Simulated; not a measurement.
Ac39+, 50 electrons, occupied as [Kr] 4d10 4f4. Calculated with a radial shooting solver on a logarithmic mesh with Libxc functionals: scalar-relativistic Kohn-Sham, BLYP, spin-polarised, spherical densities, finite nucleus; open shells are filled with parallel spins first (spin-orbit coupling, left out, can overturn this in heavy ions); Fermi nuclear charge, rms radius 5.6697 fm.

Radial electron density D(r) = 4 pi r^2 rho(r):

| r (bohr) | D(r) (e/bohr) | spin D(r) |
|---|---|---|
| 0.0006368 | 9.925 | -0.000113 |
| 0.0007179 | 11.76 | -0.000134 |
| 0.0008095 | 13.90 | -0.000158 |
| 0.0009127 | 16.39 | -0.000185 |
| 0.001029 | 19.28 | -0.000217 |
| 0.00116 | 22.61 | -0.000254 |
| 0.001308 | 26.43 | -0.000295 |
| 0.001475 | 30.80 | -0.000342 |
| 0.001663 | 35.74 | -0.000395 |
| 0.001875 | 41.29 | -0.000454 |
| 0.002131 | 47.89 | -0.000522 |
| 0.002403 | 54.73 | -0.000592 |
| 0.002709 | 62.14 | -0.000667 |
| 0.003055 | 70.07 | -0.000745 |
| 0.003444 | 78.37 | -0.000826 |
| 0.003883 | 86.89 | -0.000907 |
| 0.004378 | 95.38 | -0.000988 |
| 0.004936 | 103.6 | -0.00107 |
| 0.005566 | 111.1 | -0.00114 |
| 0.006275 | 117.5 | -0.00122 |
| 0.007075 | 122.6 | -0.00130 |
| 0.007978 | 125.9 | -0.00140 |
| 0.008995 | 127.2 | -0.00153 |
| 0.01014 | 126.5 | -0.00171 |
| 0.01143 | 124.0 | -0.00198 |
| 0.01289 | 120.3 | -0.00238 |
| 0.01454 | 116.3 | -0.00295 |
| 0.01639 | 113.1 | -0.00372 |
| 0.01848 | 112.0 | -0.00472 |
| 0.02083 | 114.2 | -0.00592 |
| 0.02349 | 120.4 | -0.00722 |
| 0.0267 | 131.2 | -0.00846 |
| 0.0301 | 144.0 | -0.00909 |
| 0.03394 | 157.2 | -0.00855 |
| 0.03827 | 167.8 | -0.00582 |
| 0.04315 | 173.0 | 0.000850 |
| 0.04865 | 171.3 | 0.0146 |
| 0.05485 | 163.1 | 0.0412 |
| 0.06185 | 151.6 | 0.0914 |
| 0.06973 | 141.3 | 0.184 |
| 0.07862 | 137.1 | 0.352 |
| 0.08864 | 140.9 | 0.646 |
| 0.09995 | 150.6 | 1.13 |
| 0.1127 | 159.8 | 1.91 |
| 0.1271 | 160.9 | 3.05 |
| 0.1433 | 149.3 | 4.62 |
| 0.1615 | 126.9 | 6.62 |
| 0.1821 | 101.8 | 8.91 |
| 0.2053 | 83.87 | 11.2 |
| 0.2315 | 78.66 | 13.2 |
| 0.261 | 83.47 | 14.2 |
| 0.2943 | 89.35 | 14.1 |
| 0.3345 | 86.79 | 12.6 |
| 0.3771 | 73.03 | 10.1 |
| 0.4252 | 52.29 | 7.20 |
| 0.4794 | 31.47 | 4.50 |
| 0.5406 | 15.74 | 2.43 |
| 0.6095 | 6.455 | 1.11 |
| 0.6872 | 2.136 | 0.422 |
| 0.7748 | 0.5603 | 0.130 |
| 0.8736 | 0.1145 | 0.0317 |
| 0.985 | 0.01787 | 0.00595 |
| 1.111 | 0.002030 | 0.000818 |

D(r) has 4 maxima, at r = 0.00914, 0.0446, 0.121, 0.306 bohr, and minima at 0.0182, 0.0786, 0.230 bohr, inside which lie 1.85, 10.92, 29.74 electrons.

The calculation behind this needed 0.19 s of wall time on one thread (processor not recorded).
